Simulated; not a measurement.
Results of a calculation; reference values are marked as such.
Q: Coulomb parameter of the 5f shell of the berkelium ion Bk2+ in the model configuration [Rn] 5f8 7s1, as a second difference U = [E(n + 0.25) + E(n - 0.25) - 2 E(n)] / (0.25)^2 with all orbitals relaxed. "Bare": the charge of the atom changes with n. "Screened": the 7s shell takes up the change at fixed total charge, which measures U(5f,5f) + U(7s,7s) - 2 U(5f,7s). Code: a radial shooting solver on a logarithmic mesh with Libxc functionals. Model: Dirac Kohn-Sham, BLYP, spin-unpolarised, spherical densities, finite nucleus; open shells are shared between the two j in proportion to 2j + 1; Fermi nuclear charge, rms radius 5.82 fm (estimated from 0.836 A^(1/3) + 0.57 fm). Estimate both.

A: U(bare) = 13.992 eV, U(screened by 7s) = 4.236 eV.

Time and hardware: 5 timed runs behind this took 0.15 to 0.16 s of wall time each (median 0.15 s), on one thread (processor not recorded).
